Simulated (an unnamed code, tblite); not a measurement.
Cost and result up the ladder for (Cl2In-mu-NHMe)3 (C₃H₁₂Cl₆In₃N₃) (27 atoms). Charge 0, multiplicity 1. Geometry: PBE-D4/def2-SVP.

```xyz
27

In   -0.801    1.804   -0.373
Cl    1.020    2.781    0.815
Cl   -2.608    3.100   -1.201
N    -1.632    0.365    1.084
C    -1.795    1.002    2.419
In   -0.578   -1.578    1.130
Cl   -0.554   -2.325    3.383
Cl   -1.715   -2.733   -0.616
N     1.522   -1.352    0.499
C     2.369   -0.676    1.520
In    1.783   -0.592   -1.571
Cl    3.711    0.787   -1.621
Cl    1.693   -2.497   -2.978
N     0.074    0.727   -2.088
C    -0.948    0.099   -2.970
H    -2.563    0.105    0.720
H    -2.546    1.819    2.377
H    -0.829    1.444    2.734
H    -2.104    0.262    3.185
H     1.838   -2.331    0.402
H     3.436   -0.690    1.221
H     2.257   -1.165    2.510
H     2.063    0.384    1.610
H     0.547    1.481   -2.614
H    -1.449   -0.725   -2.426
H    -0.478   -0.337   -3.874
H    -1.714    0.842   -3.276
```

The unnamed code on 2 threads of AMD EPYC 7R13 on a shared host and a share (18 GiB) of an NVIDIA H100 80GB HBM3; xTB runs through tblite. Times are rough, summed over both states, and most runs start from the orbitals of an earlier one. ωB97M-V/def2-TZVP serves as the yardstick here, not as an exact answer. The other state is a doublet.

In the def2 sets In takes a core potential; there is no spin–orbit coupling. The xTB rows come from tblite. Single mean-field runs in def2-TZVP are fitted with def2-universal-jkfit. HOMO above LUMO, or a gap near zero within one spin, warns that the state may not be the lowest or that an electron is smeared out.

Raw xTB energies of ions are shifted by several eV.

```
                          level  functions  wall time
                       GFN1-xTB        129          –
                       GFN2-xTB        117          –
               PBE-D4/def2-TZVP        630       26 s
PBE0-D4/def2-TZVP (with forces)        630       29 s
ωB97M-V/def2-TZVP (with forces)        630       57 s
```

Q: Estimate what each level gives for the vertical IE (eV).

A: 
```tsv
level	vertical IE (eV)	difference from ωB97M-V/def2-TZVP (eV)	remarks
GFN1-xTB	13.29	2.59	–
GFN2-xTB	13.33	2.63	–
PBE-D4/def2-TZVP	9.22	-1.48	gap within one spin near zero (+1 doublet)
PBE0-D4/def2-TZVP (with forces)	10.08	-0.62	–
ωB97M-V/def2-TZVP (with forces)	10.70	0.00	–
```
